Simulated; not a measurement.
Q: Successive ionisation energies (eV) of one element, from differences of total energies of ions in their ground configurations, starting at charge 66: 7585.3, 7756.0, 7928.0, 8773.3, 8928.6, 9084.3, 9240.3, 9396.3, 9552.0, 10464.4, 10617.2, 23398, 23824, 24252, 24681, 25111, 25540, 28389, 28759, 114566, 116045. All-electron calculation, Dirac Kohn-Sham, PBE, spin-unpolarised, spherical densities, point nucleus; open shells are shared between the two j in proportion to 2j + 1. Program: a radial shooting solver on a logarithmic mesh with Libxc functionals. Which element is it?

A: Francium (Z = 87). The first species listed is Fr66+ in [Ar] 3d3, the last Fr86+ in 1s1.

Timing: 21 timed runs behind this needed 0.02 to 0.07 s of wall time each (median 0.04 s), on one thread (processor not recorded).
